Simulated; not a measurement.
A nucleus of charge 92.4 with 92 electrons, configuration [Rn] 5f3 6d1 7s2.

Method: Dirac Kohn-Sham, PBE, spin-unpolarised, spherical densities, finite nucleus; open shells are shared between the two j in proportion to 2j + 1; Fermi nuclear charge, rms radius 5.8571 fm; computed with a radial shooting solver on a logarithmic mesh with Libxc functionals.

Energy parts (hartree):
| part | energy |
|---|---|
| total | -28380.7349 |
| kinetic | 34782.4003 |
| electron-nucleus | -73247.1288 |
| Hartree | 10566.0432 |
| exchange-correlation | -482.0496 |

Orbitals (lengths in bohr, moments of r in powers of bohr; r(90%) holds 90 % of the orbital's charge):
[
 {"orbital": "1s1/2", "occ.": "2", "eigenvalue (hartree)": "-4295.118", "r(90%)": "0.0251"},
 {"orbital": "2s1/2", "occ.": "2", "eigenvalue (hartree)": "-803.7027", "r(90%)": "0.0889"},
 {"orbital": "2p1/2", "occ.": "2", "eigenvalue (hartree)": "-775.9658", "r(90%)": "0.0770"},
 {"orbital": "2p3/2", "occ.": "4", "eigenvalue (hartree)": "-632.2705", "r(90%)": "0.0906"},
 {"orbital": "3s1/2", "occ.": "2", "eigenvalue (hartree)": "-203.3166", "r(90%)": "0.216"},
 {"orbital": "3p1/2", "occ.": "2", "eigenvalue (hartree)": "-190.5075", "r(90%)": "0.208"},
 {"orbital": "3p3/2", "occ.": "4", "eigenvalue (hartree)": "-157.3635", "r(90%)": "0.233"},
 {"orbital": "3d3/2", "occ.": "4", "eigenvalue (hartree)": "-136.7871", "r(90%)": "0.209"},
 {"orbital": "3d5/2", "occ.": "6", "eigenvalue (hartree)": "-130.0758", "r(90%)": "0.216"},
 {"orbital": "4s1/2", "occ.": "2", "eigenvalue (hartree)": "-52.07468", "r(90%)": "0.455"},
 {"orbital": "4p1/2", "occ.": "2", "eigenvalue (hartree)": "-46.25740", "r(90%)": "0.458"},
 {"orbital": "4p3/2", "occ.": "4", "eigenvalue (hartree)": "-37.59796", "r(90%)": "0.509"},
 {"orbital": "4d3/2", "occ.": "4", "eigenvalue (hartree)": "-28.25654", "r(90%)": "0.517"},
 {"orbital": "4d5/2", "occ.": "6", "eigenvalue (hartree)": "-26.66526", "r(90%)": "0.533"},
 {"orbital": "4f5/2", "occ.": "6", "eigenvalue (hartree)": "-14.38925", "r(90%)": "0.541"},
 {"orbital": "4f7/2", "occ.": "8", "eigenvalue (hartree)": "-13.97307", "r(90%)": "0.549"},
 {"orbital": "5s1/2", "occ.": "2", "eigenvalue (hartree)": "-11.72705", "r(90%)": "0.935"},
 {"orbital": "5p1/2", "occ.": "2", "eigenvalue (hartree)": "-9.45570", "r(90%)": "0.980"},
 {"orbital": "5p3/2", "occ.": "4", "eigenvalue (hartree)": "-7.39598", "r(90%)": "1.09"},
 {"orbital": "5d3/2", "occ.": "4", "eigenvalue (hartree)": "-4.05130", "r(90%)": "1.25"},
 {"orbital": "5d5/2", "occ.": "6", "eigenvalue (hartree)": "-3.74460", "r(90%)": "1.29"},
 {"orbital": "6s1/2", "occ.": "2", "eigenvalue (hartree)": "-1.92074", "r(90%)": "2.06"},
 {"orbital": "6p1/2", "occ.": "2", "eigenvalue (hartree)": "-1.25683", "r(90%)": "2.33"},
 {"orbital": "6p3/2", "occ.": "4", "eigenvalue (hartree)": "-0.91306", "r(90%)": "2.68"},
 {"orbital": "5f5/2", "occ.": "1.28571", "eigenvalue (hartree)": "-0.29802", "r(90%)": "2.25"},
 {"orbital": "5f7/2", "occ.": "1.71429", "eigenvalue (hartree)": "-0.26411", "r(90%)": "2.34"},
 {"orbital": "7s1/2", "occ.": "2", "eigenvalue (hartree)": "-0.24264", "r(90%)": "5.54"},
 {"orbital": "6d3/2", "occ.": "0.4", "eigenvalue (hartree)": "-0.19994", "r(90%)": "4.47"},
 {"orbital": "6d5/2", "occ.": "0.6", "eigenvalue (hartree)": "-0.17786", "r(90%)": "4.74"}
]

The highest occupied level is 6d5/2 at -4.840 eV. Summed over all electrons, <r^2> = 95.40 bohr^2, which gives a Langevin (diamagnetic) susceptibility term of -75.6 x 10^-6 cm^3/mol. The electron density at the nucleus is 6.347e+06 e/bohr^3. The density falls to 0.001 e/bohr^3 at r = 5.19 bohr.

The run behind this needed 0.21 s of wall time on one thread (processor not recorded).
